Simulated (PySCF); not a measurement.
Geometries of 3 isomers of C4H5Br, from PBE0-D3(BJ)/def2-SVP geometry optimisation, gas phase in PySCF 2.14.0. One conformer each, no zero-point energy, no frequencies.

**Question.** Which is lowest in electronic energy at this level?
A.
```xyz
10
angstrom
C      2.582   -0.203    0.143
C      1.450   -0.178   -0.285
C      0.075   -0.135   -0.766
C     -0.859    0.439    0.291
Br    -2.691    0.490   -0.346
H      3.590   -0.229    0.512
H      0.017    0.475   -1.683
H     -0.258   -1.148   -1.044
H     -0.858   -0.171    1.203
H     -0.586    1.469    0.552
```
B.
```xyz
10
angstrom
C      2.323    0.133   -0.081
C      1.078   -0.157   -0.423
C     -0.010   -1.134   -0.533
C     -0.204    0.323   -0.915
Br    -1.291    1.469    0.173
H      2.697    1.158   -0.149
H      3.004   -0.639    0.287
H     -0.007   -1.871   -1.344
H     -0.482   -1.481    0.394
H     -0.320    0.575   -1.974
```
C.
```xyz
10
angstrom
C      2.331   -0.013    0.148
C      1.172    0.215    0.410
C     -0.227    0.443    0.714
C     -1.162   -0.538    0.029
Br    -0.718    2.292    0.219
H      3.364   -0.207   -0.079
H     -0.374    0.428    1.803
H     -1.051   -0.482   -1.062
H     -0.917   -1.561    0.354
H     -2.206   -0.321    0.293
```

**Answer.** B. That is `C=C1C[C@H]1Br`, 2.6 kcal/mol below the next.

| SMILES | atoms numbered as above | E (Eh) | relative (kcal/mol) | relative (kJ/mol) | dipole (D) |
| --- | --- | --- | --- | --- | --- |
| C=C1C[C@H]1Br | [CH2:1]=[C:2]1[CH2:3][C@H:4]1[Br:5] | -2728.61525 | 0.0 | 0.0 | 1.73 |
| C#CCCBr | [CH:1]#[C:2][CH2:3][CH2:4][Br:5] | -2728.61116 | 2.6 | 10.7 | 1.34 |
| C#C[C@H](C)Br | [CH:1]#[C:2][C@H:3]([CH3:4])[Br:5] | -2728.60965 | 3.5 | 14.7 | 1.84 |

As drawn, the lowest has a three-membered ring and a C=C bond outside aromatic rings, which the highest lacks; the highest has a C≡C bond, which the lowest lacks.

Cost: 3 timed runs behind this (PBE0-D3(BJ)/def2-SVP geometry optimisation; inputs of 10 atoms) needed 20 to 41 s of wall time each, on one thread (processor not recorded).
